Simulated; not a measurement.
Values are calculated unless marked as measured or tabulated.
Neutral tennessine, configuration [Rn] 5f14 6d10 7s2 7p5 (a chosen configuration; the ground configuration is not known).

Level of theory: Dirac Kohn-Sham, LDA (Slater exchange, VWN5 correlation), spin-unpolarised, spherical densities, finite nucleus; open shells fill j = l - 1/2 first; Fermi nuclear charge, rms radius 6.13 fm (estimated from 0.836 A^(1/3) + 0.57 fm) (a radial shooting solver on a logarithmic mesh with Libxc functionals).

Energy parts (Ry):
total: -107001.0545
kinetic: 161414.3403
electron-nucleus: -304362.3828
Hartree: 37436.3147
exchange-correlation: -1489.3268

Orbitals (lengths in bohr, moments of r in powers of bohr; r(max) is where P^2 peaks):
orbital  occ.  eigenvalue (Ry)    r(max)   <1/r>  small-component weight
1s1/2       2        -15879.00  0.004641   209.3                2.31e-01
2s1/2       2        -3300.702   0.03166   57.15                5.77e-02
2p1/2       2        -3234.839   0.01978   58.81                5.89e-02
2p3/2       4        -2205.119   0.03281   30.31                4.26e-02
3s1/2       2        -894.3419   0.09204   19.70                2.03e-02
3p1/2       2        -858.3340   0.08296   19.99                2.06e-02
3p3/2       4        -607.3994    0.1080   12.43                1.57e-02
3d3/2       4        -547.1150   0.08126   12.33                1.56e-02
3d5/2       6        -506.8651   0.08721   11.32                1.47e-02
4s1/2       2        -261.8229    0.2043   8.306                8.02e-03
4p1/2       2        -243.3179    0.1979   8.304                8.00e-03
4p3/2       4        -170.7302    0.2434   5.741                6.12e-03
4d3/2       4        -141.1094    0.2293   5.577                5.89e-03
4d5/2       6        -130.0148    0.2406   5.215                5.53e-03
4f5/2       6        -91.26098    0.1951   5.010                5.17e-03
4f7/2       8        -87.94799    0.1999   4.876                5.02e-03
5s1/2       2        -71.59025    0.4046   3.847                3.14e-03
5p1/2       2        -62.97238    0.4059   3.769                3.04e-03
5p3/2       4        -41.40809    0.4897   2.775                2.27e-03
5d3/2       4        -28.65218    0.5022   2.579                2.02e-03
5d5/2       6        -25.71058    0.5248   2.428                1.87e-03
6s1/2       2        -14.90502    0.7866   1.751                1.01e-03
6p1/2       2        -11.55595    0.8164   1.651                9.15e-04
5f5/2       6        -10.43210    0.5517   2.093                1.45e-03
5f7/2       8         -9.75849    0.5634   2.037                1.39e-03
6p3/2       4         -6.51081     1.002   1.231                6.09e-04
6d3/2       4         -2.47831     1.148  0.9998                4.13e-04
6d5/2       6         -2.01684     1.214  0.9296                3.63e-04
7s1/2       2         -1.74236     1.688  0.6961                2.02e-04
7p1/2       2         -0.90912     1.895  0.5878                1.44e-04
7p3/2       3         -0.35047     2.589  0.3974                6.52e-05

The highest occupied level is 7p3/2 at -4.768 eV. The density falls to 0.001 e/bohr^3 at r = 4.88 bohr.

The run behind this took 0.24 s of wall time on one thread of Arm Neoverse V1. The host was shared with other jobs.
